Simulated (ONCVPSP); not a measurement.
# Cutoff test, Yb, ONCV

- Element: Yb (Z = 70)
- Generator: ONCVPSP 4.0.1
- Type: optimised norm-conserving Vanderbilt (ONCV)
- Functional: PBE
- Relativity: scalar-relativistic
- Frozen core: [Kr] 4d10 4f13
- Valence charge: 11
- Reference configuration: 5s2 5p6 5d1 6s2
- Partial waves: 5s+6s: rc 2.10 bohr, ncon 3, nbas 6, qcut 6.8 1/bohr, 2 projectors; 5p: rc 1.50 bohr, ncon 4, nbas 8, qcut 6.5 1/bohr, 2 projectors, debl 0.7 Ha; 5d: rc 2.40 bohr, ncon 3, nbas 7, qcut 3.6 1/bohr, 1 projector
- Local potential: polynomial inside 1.45 bohr (lpopt 5, dvloc0 4 Ha)
- Core correction: Teter function, fcfact 3.75, rcfact 1.15

In the p channel the program set the typed energies aside and used -1.140, 0.250 Ha.

Q: For each optimised wave give the share of its norm inside rc, the residual kinetic energy above qcut (Ha) and the cutoffs (Ha) for errors of 10, 1, 0.1 and 0.01 mHa per electron.

A:

| wave | norm inside rc | residual KE | 10 mHa | 1 mHa | 0.1 mHa | 0.01 mHa |
| --- | --- | --- | --- | --- | --- | --- |
| 5s | 0.973 | 1.3e-07 | 9.5 | 13.6 | 16.6 | 18.9 |
| 6s | 0.078 | 6.4e-08 | 4.1 | 11.9 | 15.6 | 18.4 |
| 5p | 0.621 | 6.8e-04 | 13.7 | 20.1 | 75.6 | 94.2 |
| p projector 2 | 0.082 | 2.5e-04 | 6.5 | 17.8 | 24.2 | 58.8 |
| 5d | 0.456 | 4.1e-03 | 5.6 | 13.3 | 34.7 | 72.1 |

The occupied waves need 20 Ha and 76 Ha for 1 and 0.1 mHa. 1 of 4 tests not solved or not reliable.

Run time: the ONCVPSP run behind this needed 7 s of wall time on one thread (processor not recorded). The command was `oncvpsp.x < Yb.dat > Yb.out`.
